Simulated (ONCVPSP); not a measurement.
# Pu (Z = 94): one change to an ONCV potential, before and after

ONCVPSP 4.0.1 input, shortened (lines: element, Z, core and valence counts, functional; n l f; lmax; l rc ep ncon nbas qcut; lloc lpopt rc5 dvloc0; l nproj debl; icmod fcfact rcfact), PBEsol, scalar-relativistic:

```
  Pu 94.00   13    5  -116133      upf
    1    0    2.00
    2    0    2.00
    2    1    6.00
    3    0    2.00
    3    1    6.00
    3    2   10.00
    4    0    2.00
    4    1    6.00
    4    2   10.00
    4    3   14.00
    5    0    2.00
    5    1    6.00
    5    2   10.00
    5    3    6.00
    6    0    2.00
    6    1    6.00
    7    0    1.75
    7    1    0.25
    3
    0    2.00    0.00    4    8    5.60
    1    3.35    0.00    4    8    4.70
    2    2.55    0.16    4    7    4.50
    3    1.20    0.00    4    8   10.60
    4    5    1.15    0.00
    0    2    2.00
    1    2    0.80
    2    2    0.50
    3    3    0.50
    0    0.00    0.00
```

In the d channel the program set the typed energies aside and used 0.050, 0.550 Ha.

All-electron outer shells of the reference configuration (PBEsol, scalar-relativistic, ld1.x):

```json
{"shell": "5d", "level (eV)": "-106.32", "outermost node (bohr)": "0.41", "outermost maximum (bohr)": "0.76"}
{"shell": "6s", "level (eV)": "-49.49", "outermost node (bohr)": "0.75", "outermost maximum (bohr)": "1.29"}
{"shell": "6p", "level (eV)": "-22.82", "outermost node (bohr)": "0.85", "outermost maximum (bohr)": "1.56"}
{"shell": "7s", "level (eV)": "-4.14", "outermost node (bohr)": "1.69", "outermost maximum (bohr)": "3.47"}
{"shell": "5f", "level (eV)": "-2.39", "outermost node (bohr)": "0.42", "outermost maximum (bohr)": "0.99"}
{"shell": "7p", "level (eV)": "-1.14", "outermost node (bohr)": "2.18", "outermost maximum (bohr)": "5.11"}
```

Change: all radii scaled by about 0.96 (s 1.92, p 3.22, d 2.44, f 1.14 bohr); local potential polynomial inside 1.10 bohr (lpopt 5, dvloc0 0 Ha).

Cutoffs: the cutoffs (Ha) at which the residual kinetic energy of the hardest occupied pseudo-wave falls to 1 and 0.1 mHa per electron; they do not see the model core or the augmentation charge, which bear on the density cutoff. Errors are all-electron minus pseudo energies relative to the spin-unpolarised reference configuration.

Question: Predict the effect on cutoff, ghosts and configuration errors.

Answer: The potential gets harder (55 Ha and 160 Ha → 59 Ha and 186 Ha); both files keep a bound ghost (f, p, s); the errors of the 4 common tests hardly move. A smaller radius makes the pseudo-wave follow the all-electron one further in, where it bends more sharply, so more plane waves are needed.

| quantity | base | changed |
| --- | --- | --- |
| cutoff, loose | 55 Ha | 59 Ha |
| cutoff, tight | 160 Ha | 186 Ha |
| loose cutoff by channel | s 13 Ha, p 5.6 Ha, f 55 Ha | s 13 Ha, p 5.6 Ha, f 59 Ha |
| bound ghosts | s, p, f | s, p, f |
| GHOST(+) flags under 300 eV | d at 53.5 eV | d at 39.1 eV |
| error for 5f6 6s2 6p6 7s2 7p0, meV [ΔE -0.74 eV] | +0.3 | +0.3 |
| error for 5f6 6s2 6p6 7s1 7p0, meV [ΔE 5.61 eV] | -4.1 | -4.1 |
| error for 5f6 6s2 6p6 7s0 7p0, meV [ΔE 17.26 eV] | -12 | -12 |
| error for 5f6 6s2 6p6 7s1 7p1, meV [ΔE 2.30 eV] | -1.9 | -1.9 |

 A true bound ghost makes a file unfit for plane-wave use even where its test errors are small: the radial tests pick states by their node count and pass the ghost by.

Of two timed runs behind this, the shorter took 7.2 s of wall time and the longer 7.5 s, on one thread (processor not recorded).
